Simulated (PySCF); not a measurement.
cyclopropene (C₃H₄), singlet, at a GFN2-xTB geometry.

Here is a job for PySCF.
```python
from pyscf import gto, scf, dft

mol = gto.Mole()
mol.atom = '''
    C    -0.023980   -0.009884    0.852919
    C     0.014152   -0.642536   -0.506755
    C     0.013921    0.654107   -0.491735
    H     0.865702   -0.016920    1.474061
    H    -0.947157   -0.016654    1.423095
    H     0.028731   -1.565950   -1.030141
    H     0.028167    1.589403   -0.993590
'''
mol.basis = 'cc-pvdz'
mol.charge = 0
mol.spin = 0
mol.verbose = 4
mol.build()

mf = dft.RKS(mol)
mf.xc = 'wb97x'
mf.grids.atom_grid = (99, 590)
mf.grids.prune = None
mf.kernel()
```

Problem. What does this run give for the nuclear repulsion energy, Mulliken (on the basis functions themselves) charges in atom order?

Solution. 
```yaml
nuclear_repulsion_energy: 64.1102 Eh
Mulliken (on the basis functions themselves) charges in atom order: C1 0.00, C2 -0.03, C3 -0.03, H4 0.02, H5 0.02, H6 0.00, H7 0.00
```
